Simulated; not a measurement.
Two structures of CH$_{7}$NO$_{2}$Si, closed shell, reached by relaxing down either side of one saddle point (PBE0-D4/def2-TZVP). Energies are electronic, without zero-point energy. Computed with an electronic-structure code (basis: def2-TZVPP and def2-QZVPP); correlated methods freeze the cores. Extrapolation: Hartree–Fock as exp(−7.88 √X), correlation as X^−2.97. First:

```xyz
12
angstrom
H -0.8546 1.4825 -0.2270
N -0.7021 0.7155 0.4257
C 0.1069 -0.2913 0.0591
Si 0.4098 -1.7489 1.2710
O 0.6742 -0.3295 -1.0303
H 0.1447 1.1658 -2.0024
O -0.3603 1.9970 -2.0946
H -1.1600 0.7087 1.3185
H -0.0384 -2.9929 0.6032
H -0.3447 -1.5554 2.5407
H 1.8632 -1.8035 1.5534
H 0.2610 2.6520 -2.4174
```

Second:

| atom | x (Å) | y (Å) | z (Å) |
| --- | --- | --- | --- |
| H1 | -0.7693 | 1.8816 | -1.0528 |
| N2 | -0.7129 | 0.7554 | 0.4340 |
| C3 | 0.0283 | -0.2357 | 0.1222 |
| Si4 | 0.4231 | -1.7322 | 1.2305 |
| O5 | 0.6152 | -0.3073 | -1.0681 |
| H6 | 0.3633 | 0.4936 | -1.5998 |
| O7 | -0.4488 | 1.9810 | -1.9778 |
| H8 | -1.0925 | 0.6672 | 1.3693 |
| H9 | -0.0579 | -2.9743 | 0.5789 |
| H10 | -0.2832 | -1.5189 | 2.5194 |
| H11 | 1.8871 | -1.8121 | 1.4540 |
| H12 | 0.0474 | 2.8019 | -2.0098 |

Q: Which bonds change from the first to the second?

A: CH₅NOSi ([NH2][C]([O])[SiH3]) + H₂O → CH₅NOSi ([NH][C]([OH])[SiH3]) + H₂O; bonds formed: H1–O7, O5–H6; bonds broken: H1–N2, H6–O7.

Q: Give the saddle point's structure and its height above each. (Judge from chemistry; the value comes from the calculation.)

A: The calculation gives: 0.940 eV above the first and 0.580 eV above the second (CCSD(T) at an estimated basis limit (MP2 extrapolated from triple and quadruple zeta, plus CCSD(T) − MP2 in triple zeta)).
```
12
angstrom
H -0.7364 1.5825 -0.7010
N -0.7233 0.7994 0.3363
C 0.0464 -0.2067 0.0268
Si 0.4189 -1.6697 1.1913
O 0.6091 -0.2570 -1.1287
H 0.2351 0.7383 -1.6842
O -0.4054 1.7798 -1.8331
H -1.1462 0.7870 1.2511
H -0.0575 -2.9189 0.5513
H -0.2926 -1.4471 2.4780
H 1.8823 -1.7332 1.4203
H 0.1694 2.5455 -1.9081
```

The T1 diagnostic stays at or below 0.016.

Labels in which every atom is bracketed show which atoms are joined, not bond orders.

For scale, one of the runs: CCSD(T)/def2-TZVPP, 264 basis functions, launched by `dft run in.yaml --threads 8 --pin off --events-out ev --progress --plain --max-ram 19148MiB`. The run took 23 s on 8 CPU threads of an Intel Xeon 6975P-C (shared host), with 7.3 GiB of host memory at its peak.
